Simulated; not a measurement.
These are PBE0-D3(BJ)/def2-SVP // PBE-D3(BJ)/def2-SVP values and carry that method's errors. Gas-phase values, no solvent.

Reference species: As7Ga7H20 nanodot (neutral, multiplicity 1).

```yaml
LUMO: -1.44 eV
HOMO–LUMO gap: 5.35 eV
vertical ionisation energy (Delta-SCF): 8.06 eV
HOMO: -6.79 eV
```

After one change: the LUMO drops by 0.04 eV; the HOMO–LUMO gap increases by 0.16 eV; the vertical ionisation energy (Delta-SCF) rises by 0.10 eV; the HOMO drops by 0.20 eV.

Question: Which change was made? The new species is one of these.
A. Al7As7H20 nanodot
B. B7N7H20 nanodot
C. As7In7H20 nanodot
D. Ga7N7H20 nanodot

Answer: A, Al7As7H20 nanodot. This dot relaxed to a distorted cage with two Al–H–Al bridges, whereas the Ga dot kept its threefold-symmetric zinc-blende shape, so the shifts reflect the change of shape as well as of element.
